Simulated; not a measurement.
The multiplicity was assumed; other spin states weren't computed. def2 core potentials replace the inner electrons of Bi.

Computed with frozen-core CCSD(T)/def2-SVP // B3LYP-D3(BJ)/def2-SVP run with an electronic-structure code.

Input:
```yaml
crystal:
  periodic: [false, false, false]
  atoms:
    - { symbol: Bi, position_ang: [1.342147, 1.337412, 1.331316] }
    - { symbol: Bi, position_ang: [1.331771, -1.338399, -1.340682] }
    - { symbol: Bi, position_ang: [-1.341144, 1.336507, -1.333197] }
    - { symbol: Bi, position_ang: [-1.33274, -1.335515, 1.342605] }
    - { symbol: O, position_ang: [2.242131, -0.000827, -0.007864] }
    - { symbol: O, position_ang: [0.000835, 2.242128, -0.001584] }
    - { symbol: O, position_ang: [0.007887, 0.001586, 2.242125] }
    - { symbol: O, position_ang: [-2.242106, 0.00083, 0.00788] }
    - { symbol: O, position_ang: [-0.000813, -2.242131, 0.001609] }
    - { symbol: O, position_ang: [-0.007867, -0.00159, -2.242109] }
basis:
  gaussian: { orbitals: def2-SVP }
correlation:
  method: ccsd_t
```

Output:

```
Functional definition: HF
2088 factors; integrals over basis functions are off by at most 1.3e-4 eV
mean field evaluation 1: about -35441.2503 eV, gradient 9.2e1 eV
mean field evaluation 2: about -35441.9869 eV, gradient 9.3e1 eV
mean field evaluation 4: about -35458.4980 eV, gradient 3.9e0 eV
mean field evaluation 8: about -35458.7267 eV, gradient 3.4e-1 eV
mean field evaluation 16: about -35458.7285 eV, gradient 1.8e-6 eV
mean field -35458.72853607 eV, -1303.0842389112 hartree, gradient 1.8e-6 eV, S^2 0.000000; 0 other end points of the search recorded, 0 dependent functions left out
22 core orbitals not correlated
reference -35458.72853607 eV, -1303.0842389112 hartree; 48, 48 occupied and 118, 118 virtual orbitals, 2088 factors
second order -43.67017304 eV of doubles, -0.00000000 eV of singles
cycle   1  -40.88158456 eV  change     2.8e0 eV  update   2.8e-1
cycle   2  -42.71685722 eV  change    -1.8e0 eV  update   1.1e-1
cycle   3  -43.17619042 eV  change   -4.6e-1 eV  update   4.9e-2
cycle   4  -43.14193656 eV  change    3.4e-2 eV  update   1.4e-2
cycle   5  -43.13234888 eV  change    9.6e-3 eV  update   5.8e-3
cycle   6  -43.13719408 eV  change   -4.8e-3 eV  update   2.2e-3
cycle   7  -43.13593431 eV  change    1.3e-3 eV  update   7.9e-4
cycle   8  -43.13512639 eV  change    8.1e-4 eV  update   3.0e-4
cycle   9  -43.13525767 eV  change   -1.3e-4 eV  update   8.6e-5
cycle  10  -43.13534478 eV  change   -8.7e-5 eV  update   4.4e-5
perturbative correction -1.78841797 eV, -0.0657231481 hartree
Total energy: -35503.65229882 eV, -1304.7351567418 hartree
```

Cost: around 12 core-minutes (rough).
